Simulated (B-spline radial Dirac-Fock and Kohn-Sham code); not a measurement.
Method: Dirac-Fock (average of configuration) total-energy differences with a finite nucleus, the Breit interaction including its frequency dependence, and self-energy and vacuum-polarisation corrections. Computed with a radial B-spline solver. Free atoms and ions in their tabulated ground configurations, energies from the vacuum level.

Task: Order these levels by binding energy, lowest first.
A. Fr⁵⁺ 4p3/2
B. Ca⁴⁺ 2s
C. V³⁺ 2p3/2
D. Ba 3p1/2
E. Co⁶⁺ 2s
F. Re³⁺ 4s

Result: B (511.3 eV), C (565.4 eV), F (673.6 eV), A (904.7 eV), E (1074.1 eV), D (1148.9 eV).
